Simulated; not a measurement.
System: SiNH3, charge 0, singlet. This is aminosilylene, whose ground state is the closed-shell singlet. SiNH3 (SMILES N[SiH]).
B3LYP-D3(BJ)/def2-TZVP minimum from the program:
```xyz
5

Si    -0.2500     0.3901     0.5081
H     -0.5498     1.4883    -0.5138
N      0.4014    -0.6897    -0.6520
H      0.4922    -0.5202    -1.6426
H      0.7476    -1.6017    -0.3934
```
Charge 0, spin multiplicity 1.

Total energies in cc-pV(T+d)Z, 12 correlated electrons, 6 frozen orbitals. UHF or UKS for unpaired electrons; spin-orbit terms are left out. Correlated methods leave the cores frozen. No relativity. The restricted determinant of H3NSi (N[SiH], singlet) is unstable towards broken spin symmetry in at least one set run.

| method | program | energy (Eh) | minus CCSDT(Q) (mEh) |
|---|---|---|---|
| HF | unnamed code | -345.14887 | 365.46 |
| MP2 | unnamed code | -345.47330 | 41.03 |
| CCSD | unnamed code | -345.49919 | 15.15 |
| CCSD(T) | unnamed code | -345.51286 | 1.48 |
| CCSDT(Q) | unnamed code | -345.51434 | 0.00 |

Rough core times of the program's runs on a shared machine: CCSD(T) under 20 s, CCSDT(Q) 4 min.
